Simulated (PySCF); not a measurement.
## 2p core levels of `C#C[SiH]1CC=CC1`

C6H8Si.
Cartesian coordinates in Å at the PBE0-D3(BJ)/def2-SVP level; atoms count from 1:
```
atom  x, y, z in Å
C1     3.2916   -0.6533   -0.1731
C2     2.1358   -0.4133   -0.4715
Si3    0.3860   -0.0516   -0.9037
C4    -0.8269   -1.2753   -0.1070
C5    -1.6396   -0.3820    0.7936
C6    -1.3784    0.9330    0.8321
C7    -0.2753    1.4963   -0.0257
H8     4.3138   -0.8629    0.0884
H9     0.2889    0.0117   -2.3920
H10   -0.3084   -2.0673    0.4600
H11   -1.4594   -1.7920   -0.8493
H12   -2.4355   -0.8136    1.4112
H13   -1.9561    1.6011    1.4809
H14    0.5000    1.9961    0.5799
H15   -0.6525    2.2572   -0.7306
```

Level of theory: PySCF 2.14.0, delta-SCF UKS SCAN, pcX-2 on the ionised atom, pcseg-1 elsewhere, spin-free X2C. Vertical ΔSCF values, vacuum level as zero. Spin–orbit coupling isn't in the SCF: each 2p doublet comes from a relaxed spin-free hole plus a matrix of the shell (mean-field spin–orbit coupling and the ground-state 2p splitting), with 2p3/2 averaged over its two sublevels. The splitting includes the ligand field, and 2p3/2 is the mean of two sublevels.

Q: Give the 2p3/2 and 2p1/2 binding energies and the splitting.

A: 
| atom | environment | 2p3/2 (eV) | 2p1/2 (eV) | splitting (eV) | mean of the shell (eV) |
| --- | --- | --- | --- | --- | --- |
| Si3 | SiH silicon | 106.58 | 107.20 | 0.62 | 106.79 |

Q: What are the 1s binding energies of the same atoms?

A: Si3 1846.41 eV.

Q: Which Kα1 and Kα2 emission energies and wavelengths follow?

A: The photon carries the difference of the 1s-hole and 2p-hole states, both at the ground state's geometry; λ = 12398.42 eV Å/E.

```csv
atom,Kα1 (eV),Kα2 (eV),λ(Kα1) (Å),λ(Kα2) (Å)
Si3,1739.83,1739.21,7.1262,7.1288
```

Q: And the 1s levels of the other atoms?

A: C4/C7 (sp3 carbon bound to silicon) 290.08 eV; C2 (alkyne carbon) 290.11 eV; C5/C6 (alkene CH carbon) 290.15 eV; C1 (terminal alkyne carbon) 290.28 eV.

Atoms equivalent by their bonding share one computed value, that of the first of them. Spin contamination (⟨S²⟩ against 0.75 for a pure doublet) is marked for C 1s of C1 (0.85) and C 1s of C2 (0.87), which makes these values less certain. Isolated species at its PBE0-D3(BJ)/def2-SVP geometry, gas phase.

The PySCF run behind this (15 atoms in its input) took 67 s of wall time on one thread of Arm Neoverse V2, with a peak memory of 0.59 GiB. The host was shared with other jobs, which can slow a run.
